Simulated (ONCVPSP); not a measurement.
# Scattering properties, ONCV potential for Zn (Z = 30)

ONCVPSP 4.0.1 input, shortened (lines: element, Z, core and valence counts, functional; n l f; lmax; l rc ep ncon nbas qcut; lloc lpopt rc5 dvloc0; l nproj debl; icmod fcfact rcfact), PBEsol, scalar-relativistic:

```
  Zn 30.00    3    4  -116133      upf
    1    0    2.00
    2    0    2.00
    2    1    6.00
    3    0    2.00
    3    1    6.00
    3    2   10.00
    4    0    0.50
    2
    0    0.90    0.00    3    6   12.70
    1    1.05    0.00    3    7   11.20
    2    0.75    0.00    3    8   10.80
    4    5    0.50    0.00
    0    2    1.20
    1    2    3.40
    2    2    2.40
    3    5.50    1.15
```

In the p channel the program set the typed energies aside and used -3.615, 0.250 Ha.

The phase is arctan(r·R′/R) of the radial function R(r), unwrapped; energies in Ha, scanned from -7 to 5 Ha. A pole is an energy at which the radial function vanishes at the test radius. The pseudo phase is shifted by a multiple of π to meet the all-electron one at the reference energy, and phase errors are pseudo minus all-electron; the curves can meet again beyond the range given. Levels narrower than the energy grid can be missing from the lists of poles.

| channel | radius (bohr) | reference energy (Ha) | poles, all-electron | poles, pseudo | unbroken range about the reference energy with phases within 0.05 rad | phase error 1 Ha above the reference energy (rad) |
| --- | --- | --- | --- | --- | --- | --- |
| s | 0.91 | -0.67 | -2.21 | -2.21 | the whole range | -0.000 |
| p | 1.07 | -3.61 | -2.15 | -2.15 | the whole range | +0.000 |
| d | 0.76 | -0.92 | 4.32 | 4.31 | the whole range | -0.001 |

Phases in the s channel:

```csv
E (Ha),all-electron,pseudo
-6.96,-0.609,-0.609
-6.64,-0.786,-0.786
-6.32,-0.931,-0.931
-6.00,-1.048,-1.048
-5.68,-1.142,-1.142
-5.36,-1.218,-1.218
-5.04,-1.281,-1.281
-4.72,-1.334,-1.334
-4.40,-1.379,-1.379
-4.08,-1.417,-1.417
-3.76,-1.451,-1.451
-3.44,-1.481,-1.481
-3.12,-1.507,-1.507
-2.80,-1.531,-1.531
-2.48,-1.554,-1.554
-2.16,-1.574,-1.574
-1.84,-1.593,-1.593
-1.52,-1.611,-1.611
-1.20,-1.628,-1.628
-0.88,-1.644,-1.644
-0.56,-1.660,-1.660
-0.24,-1.676,-1.676
0.08,-1.691,-1.691
0.40,-1.706,-1.706
0.72,-1.722,-1.722
1.04,-1.737,-1.737
1.36,-1.753,-1.753
1.68,-1.769,-1.769
2.00,-1.786,-1.786
2.32,-1.803,-1.803
2.64,-1.821,-1.821
2.96,-1.840,-1.841
3.28,-1.861,-1.861
3.60,-1.883,-1.883
3.92,-1.907,-1.907
4.24,-1.933,-1.933
4.56,-1.961,-1.962
4.88,-1.993,-1.994
```

Cost: the ONCVPSP run behind this took 4.5 s (wall time) on one thread (processor not recorded).
